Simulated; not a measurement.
Input (X2C-CCSD(T)/cc-pVTZ-DK):

Input:
```yaml
crystal:
  periodic: [false, false, false]
  atoms:
    - {symbol: C, position_ang: [-2.26223709, -0.10724821, -0.05405423]}
    - {symbol: C, position_ang: [-0.77427014, -0.15619781, 0.09161600]}
    - {symbol: C, position_ang: [-0.02846144, -0.97415679, 0.89580600]}
    - {symbol: C, position_ang: [1.38504663, -0.75285681, 0.78739689]}
    - {symbol: C, position_ang: [1.82344582, 0.23121678, -0.08984316]}
    - {symbol: S, position_ang: [0.34607524, 0.86923333, -0.77764906]}
    - {symbol: H, position_ang: [-2.67690430, 0.87302419, 0.21154013]}
    - {symbol: H, position_ang: [-2.73589117, -0.84876885, 0.59727969]}
    - {symbol: H, position_ang: [-2.58962956, -0.31703641, -1.07983506]}
    - {symbol: H, position_ang: [-0.48139608, -1.71704952, 1.54980464]}
    - {symbol: H, position_ang: [2.08547466, -1.34244566, 1.37806655]}
basis:
  gaussian:
    orbitals: cc-pVTZ-DK
total_charge: -1
magnetization: {spin_polarized: false}
correlation: {method: ccsd_t, electrons: outside_noble_gas}
```

Output:

```
WARN dft: RAYON_NUM_THREADS=4 ignored (pool sized by the plan → 4); use --threads N
Functional definition: HF
integrals: 1.66 GiB planned
1467 factors; integrals over basis functions are off by at most 1.1e-3 eV
mean field: 1.28 GiB planned
mean field evaluation 1: about -16076.1495 eV, gradient 3.3e1 eV
mean field evaluation 2: about -16076.5535 eV, gradient 3.3e1 eV
mean field evaluation 4: about -16080.1863 eV, gradient 6.4e0 eV
mean field evaluation 8: about -16080.3555 eV, gradient 5.8e-1 eV
mean field evaluation 16: about -16080.3595 eV, gradient 1.8e-6 eV
mean field -16080.35946586 eV, -590.9423107112 hartree, gradient 1.8e-6 eV, S^2 0.000000; 0 other end points of the search recorded, 0 dependent functions left out
10 core orbitals not correlated
reference -16080.35946586 eV, -590.9423107112 hartree; 16, 16 occupied and 228, 228 virtual orbitals, 1467 factors
second order -27.19355735 eV of doubles, -0.00000000 eV of singles
coupled cluster: 4.07 GiB planned
cycle   1  -26.97508412 eV  change    2.2e-1 eV  update   1.4e-1
cycle   2  -27.76101394 eV  change   -7.9e-1 eV  update   4.4e-2
cycle   3  -27.93473629 eV  change   -1.7e-1 eV  update   2.1e-2
cycle   4  -27.92325520 eV  change    1.1e-2 eV  update   6.4e-3
cycle   5  -27.92100601 eV  change    2.2e-3 eV  update   3.7e-3
cycle   6  -27.92204233 eV  change   -1.0e-3 eV  update   1.4e-3
cycle   7  -27.92128616 eV  change    7.6e-4 eV  update   5.4e-4
cycle   8  -27.92113977 eV  change    1.5e-4 eV  update   2.2e-4
cycle   9  -27.92123099 eV  change   -9.1e-5 eV  update   7.2e-5
cycle  10  -27.92124835 eV  change   -1.7e-5 eV  update   2.9e-5
perturbative correction -1.56090546 eV, -0.0573622176 hartree
Total energy: -16109.84161967 eV, -592.0257598801 hartree
Relativity: scalar
```
